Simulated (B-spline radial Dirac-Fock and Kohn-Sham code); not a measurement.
**Subshell cross sections of Pa, photon energy Cu Kα (8047.8 eV)**

System: the Pa atom, 1s2 2s2 2p6 3s2 3p6 3d10 4s2 4p6 4d10 4f14 5s2 5p6 5d10 5f2 6s2 6p6 6d1 7s2.

Model: a relativistic central-field model (Hartree-Slater potential of the initial state, Latter tail, multipole expansion of the photon field, Dirac-Fock thresholds). Program: a radial finite-basis atomic code. The asymmetry parameter β is from the dipole term alone. Kinetic energies are from the vacuum level. Open shells are spread statistically over j, without multiplet splitting.

```csv
subshell,electrons,binding (eV),kinetic (eV),σ (kb),β
3s,2,5377.1,2670.7,7.32,1.81
3p1/2,2,5015.9,3031.9,10.9,1.53
3p3/2,4,4185.5,3862.3,22.3,1.61
3d3/2,4,3615.2,4432.6,20.1,1.29
3d5/2,6,3448.1,4599.7,26.1,1.24
4s,2,1396.7,6651.1,2.36,1.84
4p1/2,2,1234.1,6813.7,3.05,1.68
4p3/2,4,1017.0,7030.8,5.72,1.75
4d3/2,4,756.6,7291.2,4.14,1.40
4d5/2,6,716.5,7331.3,5.35,1.27
4f5/2,6,372.5,7675.3,0.894,0.89
4f7/2,8,362.6,7685.2,1.08,0.85
5s,2,317.6,7730.2,0.621,1.84
5p1/2,2,253.0,7794.8,0.734,1.69
5p3/2,4,203.1,7844.7,1.33,1.77
5d3/2,4,105.5,7942.3,0.772,1.41
5d5/2,6,98.05,7949.8,0.989,1.27
5f5/2,0.86,5.17,8042.6,0.0115,0.89
5f7/2,1.14,4.57,8043.2,0.0135,0.85
6s,2,53.04,7994.8,0.128,1.84
6p1/2,2,32.54,8015.3,0.129,1.70
6p3/2,4,24.11,8023.7,0.216,1.78
6d3/2,0.4,4.64,8043.2,0.00608,1.42
6d5/2,0.6,4.39,8043.4,0.00732,1.27
7s,2,5.15,8042.7,0.0156,1.85
```

Branching ratios of the spin-orbit partners (statistical value in brackets): 3p 2.05 (2.00), 3d 1.30 (1.50), 4p 1.87 (2.00), 4d 1.29 (1.50), 4f 1.21 (1.33), 5p 1.81 (2.00), 5d 1.28 (1.50), 5f 1.18 (1.33), 6p 1.67 (2.00), 6d 1.20 (1.50).

Values without a named source are computed, but for edge energies of neutral atoms, which are taken from tables.
